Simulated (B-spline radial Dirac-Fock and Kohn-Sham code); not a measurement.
## At⁵⁺: scattering cross sections and density moments

System: the At⁵⁺ ion in the configuration [Xe] 4f14 5d10 6s2, inside a Watson sphere of charge -5 and radius 1.6 Å (a model of the Madelung potential; inside it an electron's potential energy is raised by 45.0 eV).

The computed values come from an atomic code on a B-spline grid: configuration-average Dirac-Fock orbitals.

- Sum of ⟨r⟩: 37.89 bohr
- Sum of ⟨r²⟩: 34.65 bohr²
- Sum of ⟨1/r⟩: 683.41 per bohr
- Langevin diamagnetic susceptibility: -27.4 × 10⁻⁶ cm³/mol
- Lamb shielding (α²/3)Σ⟨1/r⟩: 12130 ppm

Coherent scattering is the Thomson cross section weighted by f₀², without anomalous dispersion; incoherent scattering is Klein-Nishina weighted by S. The Lamb formula is the non-relativistic shielding expression. Electron correlation is left out.

```
hν (keV)  coherent (b)  incoherent (b)  incoherent per electron (b)
       1          4172          0.5824                      0.00728
       5          2973           6.541                       0.0818
  8.0478          2190           10.77                        0.135
      10          1835           13.16                        0.165
 17.4793          1033           19.83                        0.248
      30         515.5           26.19                        0.327
     500         4.367           22.50                        0.281
    1000         1.145           16.71                        0.209
```

Incoherent scattering overtakes coherent scattering between 30 and 500 keV.
